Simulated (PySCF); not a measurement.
Compound: C6H11NSi (charge +1 and doublet state).
SMILES with atom numbers: `[CH3:1][N:2]1[CH:3]=[C:4]([CH2:5][SiH3:6])[CH:7][CH+:8]1` (hydrogens: H9, H10, H11 on C1; H12 on C3; H13, H14 on C5; H15, H16, H17 on Si6; H18 on C7; H19 on C8)

Structure used (GFN2-xTB), in Å, numbered top down from 1:
```xyz
19
C6H11NSi angstrom
C     -2.956    0.464   -0.650
N     -1.659   -0.031   -0.300
C     -0.513    0.218   -0.914
C      0.525   -0.497   -0.259
C      1.910   -0.512   -0.613
Si     2.858    0.946    0.416
C     -0.105   -1.174    0.829
C     -1.428   -0.881    0.771
H     -2.886    1.128   -1.509
H     -3.390    1.008    0.191
H     -3.622   -0.366   -0.893
H     -0.442    0.846   -1.782
H      2.420   -1.420   -0.306
H      2.095   -0.277   -1.656
H      2.195    2.171   -0.022
H      4.231    0.780   -0.044
H      2.609    0.623    1.816
H      0.383   -1.812    1.537
H     -2.237   -1.204    1.396
```

The hyperfine couplings belong to this conformer and change with its torsions.

Computed, not measured: PySCF, UKS B3LYP, pcH-1 on C H N Si, non-relativistic, mean-field spin-orbit, GIAO. The structure is a single GFN2-xTB conformer in the gas phase; no vibrational or solvent corrections. Couplings are sensitive to structure, and on GFN2-xTB geometries they can be far from those on DFT ones, by a factor of two or more for some ions and for spin on atoms past the first row. Stability of the SCF solution: not tested.

Task: Where do the isotropic ENDOR lines of H13/H14, H12, H19, H15/H16/H17, H9/H10/H11 and H18 fall at 333.7 mT, to first order?

Result: For S = 1/2 in fast tumbling each set of equivalent nuclei gives two lines, ν± = |νn ± a/2| to first order, with νn = g_N μN B/h and μN/h = 7.62259 MHz/T.

```json
{"nuclei": "H13/H14", "isotope": "1H", "g_N": "5.5857", "νn (MHz)": "14.21", "a_iso (MHz)": "31.04", "lower line (MHz)": "1.31", "upper line (MHz)": "29.73"}
{"nuclei": "H12", "isotope": "1H", "g_N": "5.5857", "νn (MHz)": "14.21", "a_iso (MHz)": "-23.44", "lower line (MHz)": "2.49", "upper line (MHz)": "25.93"}
{"nuclei": "H19", "isotope": "1H", "g_N": "5.5857", "νn (MHz)": "14.21", "a_iso (MHz)": "-19.14", "lower line (MHz)": "4.64", "upper line (MHz)": "23.78"}
{"nuclei": "H15/H16/H17", "isotope": "1H", "g_N": "5.5857", "νn (MHz)": "14.21", "a_iso (MHz)": "11.46", "lower line (MHz)": "8.48", "upper line (MHz)": "19.94"}
{"nuclei": "H9/H10/H11", "isotope": "1H", "g_N": "5.5857", "νn (MHz)": "14.21", "a_iso (MHz)": "11.05", "lower line (MHz)": "8.68", "upper line (MHz)": "19.73"}
{"nuclei": "H18", "isotope": "1H", "g_N": "5.5857", "νn (MHz)": "14.21", "a_iso (MHz)": "3.80", "lower line (MHz)": "12.31", "upper line (MHz)": "16.11"}
```

Task: Which pairs are centred on the nuclear Larmor frequency, and which on half the coupling?

Result: Centred on νn, since |a| < 2νn: H12, H19, H15/H16/H17, H9/H10/H11 and H18. Centred on |a|/2 and split by 2νn: H13/H14.

Task: At what field would the lower line of H19 fall to zero frequency?

Result: Where νn = |a|/2, that is B = 9.57 MHz/(5.5857 × 7.62259 MHz/T) = 225 mT, as far as first order holds there.

Class means assume fast exchange of nuclei equivalent by connectivity; if that motion is slow, each nucleus keeps its own coupling. The three 1H nuclei of mean +11.5 MHz run from -1.9 to 34.4 MHz in the frozen geometry. The three 1H nuclei of mean +11.0 MHz run from -1.0 to 17.2 MHz in the frozen geometry.

The SMILES draws the unpaired electron on C7; the largest computed Mulliken spin population is on C3 (0.31 against -0.11).

Run time: the PySCF run behind this (19 atoms in its input) took 1.9 min of wall time on one thread of Arm Neoverse V2, with a peak memory of 1.1 GiB. The host was shared with other jobs, which can slow a run.
